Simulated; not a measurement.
Results of a calculation; reference values are marked as such.
Te5+, configuration [Kr] 4d10 5s1. Level of theory: scalar-relativistic Kohn-Sham, SCAN, spin-polarised, spherical densities, finite nucleus; open shells are filled with parallel spins first (spin-orbit coupling, left out, can overturn this in heavy ions); meta-GGA in the generalised Kohn-Sham scheme; Fermi nuclear charge, rms radius 4.7423 fm (a radial shooting solver on a logarithmic mesh with Libxc functionals).

Radial electron density D(r) = 4 pi r^2 rho(r):

```
   r/bohr * D(r) (the largest magnitude, 86.6, reaches the edge; | marks zero)
   0.0022 |   *
 0.002541 |     *
 0.002911 |      *
 0.003336 |       *
 0.003821 |         *
 0.004378 |           *
 0.005056 |              *
 0.005793 |                 *
 0.006637 |                    *
 0.007604 |                        *
 0.008781 |                            *
  0.01006 |                               *
  0.01153 |                                   *
  0.01321 |                                      *
  0.01513 |                                        *
  0.01747 |                                         *
  0.02002 |                                          *
  0.02293 |                                         *
  0.02628 |                                        *
  0.03035 |                                      *
  0.03477 |                                    *
  0.03983 |                                    *
  0.04563 |                                      *
  0.05228 |                                         *
  0.06038 |                                              *
  0.06917 |                                                  *
  0.07925 |                                                      *
   0.0908 |                                                      *
   0.1049 |                                                   *
   0.1201 |                                              *
   0.1376 |                                         *
   0.1577 |                                      *
   0.1807 |                                       *
   0.2086 |                                          *
    0.239 |                                             *
   0.2739 |                                            *
   0.3138 |                                      *
   0.3624 |                            *
   0.4151 |                    *
   0.4756 |              *
   0.5449 |             *
   0.6243 |               *
    0.721 |                *
    0.826 |               *
   0.9464 |            *
    1.084 |        *
    1.252 |     *
    1.435 |  *
    1.644 | *
    1.883 |*
    2.157 |*
    2.491 *
    2.854 *
     3.27 *
    3.747 *
    4.327 *
    4.957 *
```

D(r) has 4 maxima, at r = 0.0195, 0.0859, 0.249, 0.727 bohr, and minima at 0.0380, 0.164, 0.528 bohr, inside which lie 1.98, 11.20, 28.93 electrons.

The run behind this took 0.61 s of wall time on one thread (processor not recorded).
